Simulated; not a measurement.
Program: an electronic-structure code.

The input (input.yaml):

```yaml
crystal:
  periodic: [false, false, false]
  atoms:
    - { symbol: Si, position_ang: [-0.305819, -2.102302, -0.382447] }
    - { symbol: H, position_ang: [0.58238, -1.57984, 0.717259] }
    - { symbol: H, position_ang: [0.238228, -1.644888, -1.708323] }
    - { symbol: H, position_ang: [-0.35701, -3.6031, -0.33857] }
    - { symbol: H, position_ang: [-1.687988, -1.536092, -0.2059] }
    - { symbol: Zn, position_ang: [0.850447, 1.039872, 1.059193] }
    - { symbol: C, position_ang: [-0.121437, 2.177479, -0.148475] }
    - { symbol: F, position_ang: [1.752963, 0.022893, 2.182781] }
    - { symbol: H, position_ang: [-1.21381, 2.05351, -0.007892] }
    - { symbol: H, position_ang: [0.136557, 3.239796, 0.033096] }
    - { symbol: H, position_ang: [0.125591, 1.932771, -1.200622] }
basis:
  gaussian: { orbitals: def2-SVP }
hamiltonian:
  xc: pbe
neb:
  order_check: false
  images: 7
  f_tol: 0.5
  max_iterations: 8
  final_atoms:
    - { symbol: Si, position_ang: [-0.84631986, -0.5267902, -0.48328937] }
    - { symbol: H, position_ang: [3.15073164, -1.84565099, 0.63937666] }
    - { symbol: H, position_ang: [0.53749053, -1.17634281, -0.49206346] }
    - { symbol: H, position_ang: [-1.59752434, -1.09594446, 0.68363505] }
    - { symbol: H, position_ang: [-1.49863374, -1.01028425, -1.7541424] }
    - { symbol: Zn, position_ang: [2.00953902, -0.96822216, 1.12858234] }
    - { symbol: C, position_ang: [-0.68039336, 1.34609343, -0.4353346] }
    - { symbol: F, position_ang: [0.86298071, 0.12106707, 1.95455195] }
    - { symbol: H, position_ang: [-0.10228506, 1.5996914, 0.47487409] }
    - { symbol: H, position_ang: [-1.67776118, 1.82741868, -0.38123464] }
  initial_path: idpp
```

Launched with:

```bash
$ dft run input.yaml --threads 2 --pin off --max-ram 3072MiB --backend cpu --events-out ev --progress --plain --runs-dir out
```

Problem. What happens when this is run?

Solution. The input was rejected before any iteration.

```
Error: invalid value for `neb.final_atoms`: lists 10 atoms but crystal.atoms has 11 — the final endpoint must contain the same atoms in the same order
```

The PBE/def2-SVP path search behind this (11 atoms in its input) lasted 0.02 s of wall time on 2 threads of Arm Neoverse V2. The host was shared with other jobs. The program was a development build.
